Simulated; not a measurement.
Saddle height: PBE against PBE0 for 8 period-3 main-group species (kcal/mol; each level at its own relaxed geometries; where no basis is named, def2-TZVP; DFT functionals carry a dispersion term only where D3 is named).

| species | quantity | PBE | PBE0 | PBE − PBE0 |
|---|---|---|---|---|
| SiF2Cl2, singlet | C2v saddle (square planar, trans Cl/F, Cl/F; mode on F atoms) above the C2v minimum | 56.0 | 60.3 | -4.4 |
| trisilylamine (SMILES [SiH3]N([SiH3])[SiH3]), singlet | C3v saddle (; mode on H atoms) above the C3h minimum | 0.7 | 1.0 | -0.2 |
| SiH2(Me)2 (SMILES C[SiH2]C), singlet | Cs saddle (; mode on H atoms) above the C2v minimum | 1.4 | 1.5 | -0.1 |
| SiCl(OH)3, singlet | Cs saddle (tetrahedral; mode on H atoms) above the C3 minimum | 1.0 | 1.1 | -0.1 |
| Si(Me)4 (SMILES C[Si](C)(C)C), singlet | saddle (mode on H atoms) above the Td minimum | 1.3 | 1.4 | -0.1 |
| trisilane (SMILES [SiH3][SiH2][SiH3]), singlet | Cs saddle (; mode on H atoms) above the C2v minimum | 0.9 | 0.9 | 0.0 |
| disiloxane (SMILES [SiH3]O[SiH3]), singlet | Cs saddle (; mode on H atoms) above the Cs minimum | 0.2 | 0.2 | 0.0 |
| tetrasilane (SMILES [SiH3][SiH2][SiH2][SiH3]), singlet | Cs saddle (; mode on H atoms) above the C2h minimum | 0.9 | 1.0 | 0.0 |

Over these rows PBE lies above PBE0 in 0 and below it in 5; in the rest the difference rounds to 0.0. Mean signed difference -0.61 kcal/mol (median -0.08), mean absolute 0.62 kcal/mol. Range: -4.4 (SiF2Cl2, singlet) to +0.0 (trisilane (SMILES [SiH3][SiH2][SiH3]), singlet); nearest: trisilane (SMILES [SiH3][SiH2][SiH3]), singlet; disiloxane (SMILES [SiH3]O[SiH3]), singlet; tetrasilane (SMILES [SiH3][SiH2][SiH2][SiH3]), singlet.

Energies are electronic, between relaxed structures, without zero-point terms. PBE0 is itself an approximate functional, so these are differences between two approximations. How the rows were picked: each rests on the lowest structure that PBE0 found for a species, and only if it has the bonds drawn (isomer and cluster sets apart). 10 such values of this class stand on points that pass the checks (modes over 15 cm⁻¹, clear bonding, no singlet with degenerate open orbitals and, where defined, T1 under 0.022 for singlets or 0.03 for open shells and <S²> within 0.1 of the pure value); species with a large T1 in CCSD(T) are not taken. For 9 of them PBE reaches like points (same bonds, angles within 12°, torsions within 30°, angle sums at three-coordinate atoms within 8°) that pass too; the other 1 are left out, so the spread may be understated. These 8, one a species, are a random draw from those not tabulated elsewhere. Differences are taken before rounding.
